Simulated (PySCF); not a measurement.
# ThH: from constants to spectrum

ROHF-CCSD(T) constants of ThH, doublet, about 0.1 electrons in the 5f shell (Mulliken) (Th ANO-RCC-VDZP, H ANO-RCC-VDZP; spin-free X2C with a Gaussian nucleus (PySCF 2.14); masses 232.0380 and 1.0078 u):

| Property | Result |
| --- | --- |
| ωe | 1543.6 cm⁻¹ |
| ωexe | 19.0 cm⁻¹ |
| Be | 4.1113 cm⁻¹ |
| αe | 0.0867 cm⁻¹ |
| De to Th (6d2 7s2) + H | 2.84 eV |

Problem. What force constant and bond length do these constants imply?

Solution. Reduced mass μred = 1.0035 u; k = 5.8918×10⁻⁷·μred·ωe² (u, cm⁻¹, mdyn/Å) = 1.41 mdyn/Å; Re = √(16.8576/(μred·Be)) (u, cm⁻¹, Å) = 2.021 Å.

Problem. Estimate the centrifugal constant D from the Kratzer relation and find the Dunham coefficient a1.

Solution. D = 4Be³/ωe² = 0.000117 cm⁻¹; a1 = −1 − αeωe/(6Be²) = -2.32.

Correlated steps freeze 34 core orbitals. Correlated levels converge slowly with the basis: in double zeta they bind strong bonds too weakly, by up to about 1 eV, and carry superposition errors of some tenths. Spin–orbit coupling is left out, which matters for elements this heavy, above all for dissociation energies. With d or f electrons several states lie close, and the lowest PBE0 determinant need not be the measured ground state.
